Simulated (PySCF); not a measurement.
**Dy(mal)3 at several levels of theory**

Computed with PySCF 2.14.0 (density fitting, no spin-orbit coupling) at the geometry relaxed with TPSS:

```xyz
25
Dy(mal)3 (singlet in the valence; each metal's 4f electrons, 9 of them, lie in its core potential, out of spins and levels)
Dy    0.0000    0.0000    0.0000
O     1.8176   -0.6568    1.2400
O     1.8176    0.6567   -1.2400
C     3.0822   -0.5807    1.0927
C     3.0822    0.5806   -1.0927
C     3.7544    0.0000    0.0000
H     3.7031   -1.0150    1.9048
H     3.7031    1.0149   -1.9048
H     4.8484    0.0000    0.0000
O    -0.3400    1.9024    1.2400
O    -1.4775    1.2457   -1.2400
C    -1.0382    2.9596    1.0927
C    -2.0439    2.3790   -1.0927
C    -1.8772    3.2514    0.0000
H    -0.9726    3.7145    1.9048
H    -2.7305    2.6995   -1.9048
H    -2.4242    4.1989    0.0000
O    -1.4776   -1.2457    1.2400
O    -0.3400   -1.9024   -1.2400
C    -2.0440   -2.3790    1.0927
C    -1.0383   -2.9596   -1.0927
C    -1.8772   -3.2514    0.0000
H    -2.7305   -2.6995    1.9048
H    -0.9726   -3.7145   -1.9048
H    -2.4243   -4.1989    0.0000
```

```csv
level,basis,state,HOMO (eV),gap (eV),charge on Dy1 (e),population of f-type functions on Dy1 (polarisation alone where 4f lies in the core),dipole about the centre of mass (D),largest force component (eV/Å)
TPSS,"Dy lcecp-1-SVP with ECP55, O def2-SVP, C def2-SVP, H def2-SVP",singlet,-5.75,3.25,1.20,0.06,0.00,0.02
r2SCAN,the same,singlet,-6.01,3.46,1.28,0.06,0.00,0.48
PBE,the same,singlet,-5.76,3.10,1.08,0.07,0.00,0.19
CAM-B3LYP,the same,singlet,-8.00,7.40,1.22,0.07,0.00,0.90
```

In the lcecp rows the 4f levels are missing from HOMO and gap, and the state counts the valence alone.

Charges are Mulliken's, which hang on the basis. The relaxation used the grid (50, 194), these runs (75, 302) or, all-electron (x2c bases, spin-free X2C Hamiltonian), (99, 590).

Task: What does HF with Dy lcecp-1-SVP with ECP55, O def2-SVP, C def2-SVP, H def2-SVP give here?

Result: state singlet, HOMO (eV) -9.16, gap (eV) 11.35, charge on Dy1 (e) 1.80, population of f-type functions on Dy1 (polarisation alone where 4f lies in the core) 0.06, dipole about the centre of mass (D) 0.00, largest force component (eV/Å) 2.53. Time: 20 s on 8 threads of Arm Neoverse V2, on a shared host, from an already converged density.

In the first row's basis the gap widens with exact exchange: 3.1 to 3.5 eV for PBE, TPSS, r2SCAN (none); 7.4 to 11.4 eV for CAM-B3LYP, Hartree–Fock (rising or full at long range).

No frequency check is given that shows the relaxed geometry to be a minimum. An lcecp potential fixes the number of 4f electrons, so in runs with it no electron can move into or out of that shell.
